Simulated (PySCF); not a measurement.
Run record: geometry optimisation, `[H][Pd]([CH3])(<-[P](F)(F)F)<-[P](F)(F)F` (trans-PdH(PF3)2Me).

Computed with PBE0-D3(BJ)/def2-SVP geometry optimisation, gas phase, def2 core potentials past Kr (PySCF 2.14.0). Start geometry: GFN2-xTB. The input is one job of a driver script: a line of settings, then coordinates in Å.

Input:
```
{"job": {"xc": "PBE0", "basis": "def2-SVP", "d3": "d3bj", "grid": 1, "maxiter": 30, "shake": 0.03, "kind": "geom"}, "charge": 0, "multiplicity": 1}
Pd     0.731610    -0.049880     0.163860
H      2.212420     0.109490     0.489070
P      0.455760     2.177400     0.068470
F      1.542320     3.046350    -0.868060
F      0.799780     3.004510     1.368240
F     -0.816480     2.997480    -0.282190
C     -1.358170    -0.117730    -0.322960
H     -1.804120    -1.086670    -0.334130
H     -1.536180     0.314810    -1.276270
H     -1.982930     0.501890     0.396000
P      0.520060    -2.134030     0.185850
F      1.752340    -3.132770     0.445750
F     -0.040740    -2.839570    -1.168540
F     -0.495080    -2.835100     1.178120
```

Output:
```
step   0  E = -1448.73724485  max force = 0.072025
step   1  E = -1448.75912494  max force = 0.032662
step   2  E = -1448.76265943  max force = 0.011091
step   3  E = -1448.76316255  max force = 0.004378
step   4  E = -1448.76333316  max force = 0.001507
step   5  E = -1448.76339753  max force = 0.002469
step   6  E = -1448.76342476  max force = 0.001519
step   7  E = -1448.76342641  max force = 0.000409
optimisation converged
```

Energies in Eh; «max force» is the largest Cartesian gradient component in Eh/bohr.

Task: Give the first gradient maximum in eV/Å.

Result: With 1 Eh/bohr = 51.422 eV/Å, 3.704 eV/Å.

Task: How much energy does the optimisation release, in kcal/mol?

Result: E(step 0) − E(last step) = 0.026182 Eh, which is 16.4 kcal/mol.

Main results: final energy -1448.76343 Eh after 7 steps; dipole 0.18 D.

Hardware: an AMD EPYC 9R45 with one thread, shared host with 192 logical CPUs at a one-minute load of 44. Cost: 92 s of wall time, 0.95 GiB resident at most.
Labels such as C1 count atoms from 1, the log's own numbers from 0.
